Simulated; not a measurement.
**Molecular dynamics of CH8O2Si**

Input:

```yaml
crystal:
  periodic: [false, false, false]
  atoms:
    - { symbol: Si, position_ang: [-0.801885, 0.586254, 0.004487] }
    - { symbol: H, position_ang: [0.993835, 0.818642, -0.12803] }
    - { symbol: O, position_ang: [-0.484758, -1.049424, 0.285298] }
    - { symbol: C, position_ang: [0.682542, -1.580566, 0.873197] }
    - { symbol: H, position_ang: [-2.190724, 0.375934, -0.543668] }
    - { symbol: H, position_ang: [-0.889116, 1.496294, 1.194423] }
    - { symbol: H, position_ang: [0.621182, 1.396781, -0.995136] }
    - { symbol: O, position_ang: [-0.382761, 1.78436, -1.462809] }
    - { symbol: H, position_ang: [1.604428, -1.060452, 0.518792] }
    - { symbol: H, position_ang: [0.656953, -1.498568, 1.983746] }
    - { symbol: H, position_ang: [0.759019, -2.655859, 0.60839] }
    - { symbol: H, position_ang: [-0.568716, 1.386602, -2.338492] }
basis:
  gaussian: { orbitals: def2-SVP }
hamiltonian:
  xc: pbe
  dispersion: d4
md:
  timestep: 0.5
  n_steps: 200
  ensemble: nve
  temperature: 300.0
  initial_velocities: maxwell_boltzmann
  seed: 4297
```

Launched with:

```bash
$ dft run input.yaml --threads 2 --pin off --max-ram 3072MiB --backend cpu --events-out ev --progress --plain --runs-dir out
```

It starts at the highest image of a converged band. Of that band: Neighbouring images differ by up to 1.5 eV, so the band resolves the path poorly. A vibrational analysis at the climbing image gives one clearly imaginary mode, 1070i cm⁻¹: a first-order saddle point.

Output, in part (step lines, the closing report, with atoms numbered from 0):

```
md step     0: t =     0.00 fs  T =   300.0 K  F+E_penalty+E_count = -13121.56156738 eV  E_kin = 0.387780 eV  conserved = -13121.17378738 eV  (28 SCF iters)
[... lines left out ...]
Total energy: -13122.85086291 eV, -482.2558742242 hartree
Atom 0 at    -1.159690     0.578113    -0.047668 Å, force     1.390273    -0.002021     0.354655 eV/Å
Atom 1 at     8.181664     0.522098     2.429703 Å, force     0.600474     1.267330    -1.283885 eV/Å
Atom 2 at    -0.496540    -0.972887    -0.019482 Å, force     0.233394    -0.074917     0.118009 eV/Å
Atom 3 at     0.636581    -1.304870     0.785196 Å, force    -0.782245     0.522856    -0.020343 eV/Å
Atom 4 at    -2.596670     0.251712     0.349046 Å, force     0.073612     0.575360    -0.800223 eV/Å
Atom 5 at    -0.435235     1.239827     1.118130 Å, force    -0.369816     0.223065    -0.274016 eV/Å
Atom 6 at     8.446343     1.080890     1.863582 Å, force    -0.600569    -1.267376     1.283888 eV/Å
Atom 7 at    -0.613179     1.515151    -1.398147 Å, force    -1.424509    -0.891345     0.132241 eV/Å
Atom 8 at     1.535519    -1.440204     0.173860 Å, force     0.384244    -0.242821    -0.238933 eV/Å
Atom 9 at     0.848769    -0.539386     1.555393 Å, force     0.136790     0.491685    -0.028883 eV/Å
Atom 10 at     0.415021    -2.186225     1.399131 Å, force    -0.036498    -0.701173    -0.136608 eV/Å
Atom 11 at    -1.047487     1.330485    -2.275922 Å, force     0.394852     0.099358     0.894098 eV/Å
Dipole moment:    -0.091501    -0.030491    -0.119319 e Å
```

The steps, from the saved trajectory:

```csv
time (fs),T (K),potential energy less start (eV),conserved less start (meV/atom)
0.0,300,0.000,0.00
3.0,126,0.227,0.17
6.0,119,0.235,0.13
9.0,261,0.051,0.11
12.0,401,-0.129,0.15
15.0,617,-0.409,0.02
18.0,826,-0.680,0.00
21.0,1028,-0.939,0.17
24.0,1272,-1.256,-0.01
27.0,1307,-1.302,-0.05
30.0,1168,-1.120,0.13
33.0,1092,-1.021,0.23
36.0,1155,-1.103,0.13
39.0,1330,-1.332,-0.06
42.0,1328,-1.329,0.07
45.0,1313,-1.307,0.13
48.0,1251,-1.228,0.07
51.0,1216,-1.184,-0.01
54.0,1182,-1.139,0.10
57.0,1180,-1.135,0.21
60.0,1161,-1.111,0.15
63.0,1141,-1.088,-0.06
66.0,1047,-0.967,-0.03
69.0,962,-0.854,0.19
72.0,983,-0.880,0.17
75.0,1077,-1.004,0.07
78.0,1219,-1.188,-0.01
81.0,1234,-1.206,0.10
84.0,1216,-1.183,0.16
87.0,1194,-1.155,0.03
90.0,1187,-1.147,-0.03
93.0,1176,-1.131,0.11
96.0,1191,-1.148,0.24
99.0,1281,-1.267,0.13
```

All steps were run. The conserved energy stayed within 0.26 meV per atom of its start (net change 0.16 meV per atom), so the integration is sound. The kinetic energy rose, since the run started high on the potential surface and went downhill. It ends in pieces (CH6O2Si + H2), so much of that is their flight and rotation, not heat. A run of 0.1 ps of so small a system gives no equilibrium averages. The orbitals stay closed-shell, which can raise the energy where a bond breaks towards radicals; this wasn't checked here.

Between its relaxed ends the band would form Si1–O8, H2–H7 and break Si1–H2, H7–O8. These pairs go: Si1–O8 1.94 → 1.73 Å, H2–H7 1.11 → 0.84 Å, Si1–H2 1.82 → 9.66 Å, H7–O8 1.17 → 9.64 Å. In the last frame they stand as after the step (other bonds may differ from the relaxed reactants and products). It ends as CH6O2Si + H2. Pairs count as bonded within 1.25 times the sum of covalent radii (0.12 Å more for H–H).

Last frame:

```xyz
12
Properties=species:S:1:pos:R:3
Si -1.160 0.578 -0.048
H 8.182 0.522 2.430
O -0.496 -0.973 -0.019
C 0.637 -1.305 0.785
H -2.597 0.252 0.349
H -0.435 1.240 1.118
H 8.446 1.081 1.864
O -0.613 1.515 -1.398
H 1.536 -1.440 0.174
H 0.849 -0.539 1.555
H 0.415 -2.186 1.399
H -1.048 1.331 -2.276
```

Run time: 5.4 min on 2 threads of AMD EPYC 7R13 Processor (Zen 3), with other jobs on the host, peak memory 0.16 GiB.
